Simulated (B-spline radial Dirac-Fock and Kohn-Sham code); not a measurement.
Lr³⁺: non-radiative channels of the 2p1/2 vacancy

System: lawrencium as Lr³⁺, configuration [Rn] 5f14, inside a Watson sphere of charge -3 and radius 1.8 Å (a model of the Madelung potential; inside it an electron's potential energy is raised by 24.0 eV).

Level of theory: independent-particle rates on relativistic LDA orbitals of the hole state (multipoles up to L = 3, Coulomb Auger matrix elements, transition energies from Dirac-Fock); a B-spline atomic structure program. Kinetic energies are configuration averages from the vacuum level; the two-hole energies are estimated from single-hole states.

| transition | kinetic energy (eV) | width (meV) | share (%) |
| --- | --- | --- | --- |
| L2-L3M3 | 730.5 | 201 | 3.5 |
| L2-L3M4 | 1396.5 | 1250 | 21.7 |
| L2-L3M5 | 1711.0 | 263 | 4.6 |
| L2-L3N2 | 4695.2 | 280 | 4.9 |
| L2-L3N4 | 5481.2 | 264 | 4.6 |
| L2-M1M2 | 13579.3 | 178 | 3.1 |
| L2-M2M2 | 14005.2 | 175 | 3.0 |
| L2-M2M3 | 15639.4 | 378 | 6.6 |
| L2-M2M4 | 16331.0 | 157 | 2.7 |
| L2-M2M5 | 16619.1 | 208 | 3.6 |
| L2-M3M4 | 17941.5 | 171 | 3.0 |
| L2-M4M4 | 18620.1 | 111 | 1.9 |
| L2-M4M5 | 18920.0 | 441 | 7.7 |
| L2-M2N3 | 20035.4 | 102 | 1.8 |
| L2-M4N5 | 22747.0 | 109 | 1.9 |
| L2-M5N4 | 22966.5 | 79.5 | 1.4 |

Coster-Kronig rates are the weakest part of this model and often come out 1.5 to 2.5 times too large. The listed channels hold 76 % of the non-radiative rate. Summed by principal shells, of 5.75 eV in all: LMM 33.0 %, LLM 29.7 %, LMN 15.4 %, LLN 12.2 %, LMO 3.6 %, LLO 2.8 %.

Values without a named source are computed, but for edge energies of neutral atoms, which are taken from tables.
